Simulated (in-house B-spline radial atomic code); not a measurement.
The outermost shell (largest non-relativistic mean radius) with and without relativity; Dirac values are averaged over j. Computed with a radial B-spline atomic code at the basis-set limit: non-relativistic Hartree-Fock and Dirac-Hartree-Fock, averages of the configuration (point nuclei without relativity, finite nuclei with it).

```
ion           configuration  outermost shell  radius non-relativistic (bohr)  radius Dirac (bohr)  radius change (%)  level non-relativistic (eV)  level Dirac (eV)  spin-orbit splitting (eV)
 C+            [He] 2s2 2p1               2s                          1.4755               1.4748          -0.050969                      -31.396           -31.413                          -
Pd+                [Kr] 4d9               4d                           1.426               1.4398             0.9641                      -21.012           -20.625                    0.54706
Sn+       [Kr] 4d10 5s2 5p1               5p                          2.9727               2.9437           -0.97456                      -13.810           -13.832                     0.5219
Sb+       [Kr] 4d10 5s2 5p2                ?                               ?                    ?                  ?                            ?                 ?                          ?
 I+       [Kr] 4d10 5s2 5p4               5p                          2.3614               2.3364            -1.0555                      -19.461           -19.529                     1.2136
Xe+       [Kr] 4d10 5s2 5p5               5p                          2.2217               2.1975             -1.089                      -21.395           -21.484                     1.5081
Pm+            [Xe] 4f5 6s1                ?                               ?                    ?                  ?                            ?                 ?                          ?
Au+          [Xe] 4f14 5d10               5d                          1.5251                1.553             1.8276                      -21.788           -20.849                     1.7613
At+  [Xe] 4f14 5d10 6s2 6p4               6p                          2.5585               2.4749            -3.2704                      -18.215           -18.592                     3.6792
Pu+            [Rn] 5f6 7s1                ?                               ?                    ?                  ?                            ?                 ?                          ?
Cf+           [Rn] 5f10 7s1               7s                          4.4677               3.7971             -15.01                       -9.553           -11.321                          -
No+           [Rn] 5f14 7s1               7s                          4.3361               3.6073            -16.807                       -9.836           -11.919                          -
Rf+       [Rn] 5f14 6d1 7s2               7s                          3.8024               3.1536            -17.063                      -11.582           -14.349                          -
```

(1) Fill in the row of Sb+.

(2) Fill in the row of Pm+.

(3) Fill in the row of Pu+.

Answers

(1) outermost shell: 5p; radius non-relativistic (bohr): 2.7246; radius Dirac (bohr): 2.6974; radius change (%): -0.99836; level non-relativistic (eV): -15.680; level Dirac (eV): -15.716; spin-orbit splitting (eV): 0.72247.

(2) outermost shell: 6s; radius non-relativistic (bohr): 4.3973; radius Dirac (bohr): 4.1949; radius change (%): -4.603; level non-relativistic (eV): -9.685; level Dirac (eV): -10.159.

(3) outermost shell: 7s; radius non-relativistic (bohr): 4.6254; radius Dirac (bohr): 4.0062; radius change (%): -13.388; level non-relativistic (eV): -9.234; level Dirac (eV): -10.737.

Time and hardware: 26 timed runs behind this took 0.03 to 3.6 s of wall time each (median 0.58 s), on one thread (processor not recorded).
